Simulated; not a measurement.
The protactinium ion Pa78+, configuration [Ne] 3s2 3p1.

Calculated with a radial shooting solver on a logarithmic mesh with Libxc functionals: Dirac Kohn-Sham, PBE, spin-unpolarised, spherical densities, point nucleus; open shells are shared between the two j in proportion to 2j + 1.

Energy parts (Ry):
part                       energy
total                 -37972.1384
kinetic                48983.5169
electron-nucleus      -89275.3957
Hartree                 2724.7880
exchange-correlation    -405.0476

Orbitals (lengths in bohr, moments of r in powers of bohr; r(max) is where P^2 peaks):
| orbital | occ. | eigenvalue (Ry) | r(max) | small-component weight |
|---|---|---|---|---|
| 1s1/2 | 2 | -8850.078 | 0.008268 | 1.25e-01 |
| 2s1/2 | 2 | -2073.484 | 0.04903 | 2.99e-02 |
| 2p1/2 | 2 | -2025.275 | 0.03506 | 2.98e-02 |
| 2p3/2 | 4 | -1751.440 | 0.04370 | 2.56e-02 |
| 3s1/2 | 2 | -842.9457 | 0.1327 | 1.19e-02 |
| 3p1/2 | 0.333333 | -825.7809 | 0.1222 | 1.18e-02 |
| 3p3/2 | 0.666667 | -750.6217 | 0.1372 | 1.06e-02 |

The highest occupied level is 3p3/2 at -10212.7 eV. Summed over all electrons, <r^2> = 0.09554 bohr^2, which gives a Langevin (diamagnetic) susceptibility term of -0.0757 x 10^-6 cm^3/mol. The density falls to 0.001 e/bohr^3 at r = 0.43 bohr.

Time and hardware: the calculation behind this took 0.06 s of wall time on one thread (processor not recorded).
